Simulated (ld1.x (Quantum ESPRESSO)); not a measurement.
# What one change does to a pseudopotential (francium (Fr), RRKJ)

```json
{
 "Element": "francium (Fr)",
 "Generator": "ld1.x (Quantum ESPRESSO) 7.5",
 "Type": "norm-conserving RRKJ (Kleinman–Bylander form)",
 "Functional": "PBE",
 "Relativity": "scalar-relativistic",
 "Frozen core": "[Xe] 4f14 5d10",
 "Valence charge": "9",
 "Reference configuration": "6s2 6p6 6d0 7s0 7p0 (charge +1)",
 "Partial waves": "6s (bound): rc 2.90 bohr; 6p (bound): rc 3.60 bohr; 6d (bound, empty): rc 4.20 bohr",
 "Local potential": "all-electron potential smoothed inside 2.40 bohr (lloc = -1)",
 "Core correction": "none",
 "rho0": "0.01"
}
```

Change: all radii scaled by about 1.07 (s 3.10, p 3.84, d 4.48 bohr); local potential all-electron potential smoothed inside 2.56 bohr (lloc = -1).

Cutoffs: the cutoffs (Ry, on a coarse ladder) from which the occupation-weighted sum of valence levels, in a spherical-Bessel basis at the reference potential, stays within 10 and 1 mRy of its value at 400 Ry; they do not see the model core or the augmentation charge, which bear on the density cutoff. Errors are all-electron minus pseudo energies relative to the spin-unpolarised reference configuration.

Task: How do hardness, ghosts and transferability respond?

Result: The potential gets neither clearly harder nor softer (15 Ry and 18 Ry → 15 Ry and 18 Ry); of the 7 tests that both files solve, the error grows in 1 and shrinks in 5 by more than 15 % and 0.3 meV (median size 23.2 → 15.7 meV); neither file shows a bound ghost.

| quantity | base | changed |
| --- | --- | --- |
| cutoff, loose | 15 Ry | 15 Ry |
| cutoff, tight | 18 Ry | 18 Ry |
| loose cutoff by channel (10 mRy a level) | s 15 Ry, p 6 Ry | s 12 Ry, p 6 Ry |
| bound ghosts | none | none |
| error for 6s2 6p6 6d0 7s1 7p0, meV [ΔE -4.04 eV] | +35 | -25 |
| error for 6s2 6p6 6d0 7s0.5 7p0, meV [ΔE -2.50 eV] | +23 | -16 |
| error for 6s2 6p6 6d0 7s0 7p1, meV [ΔE -2.43 eV] | +17 | +16 |
| error for 6s2 6p5 6d0 7s1 7p0, meV [ΔE 12.24 eV] | +70 | -85 |
| error for 6s2 6p6 6d0.5 7s0.5 7p0, meV [ΔE -3.07 eV] | +18 | -13 |
| error for 6s1 6p6 6d0 7s1 7p0, meV [ΔE 29.27 eV] | +153 | -9.0 |
| error for 6s2 6p6 6d1 7s0 7p0, meV [ΔE -2.11 eV] | -0.9 | -0.4 |

Timing: two timed runs behind this needed 2.2 s of wall time each, on one thread (processor not recorded).
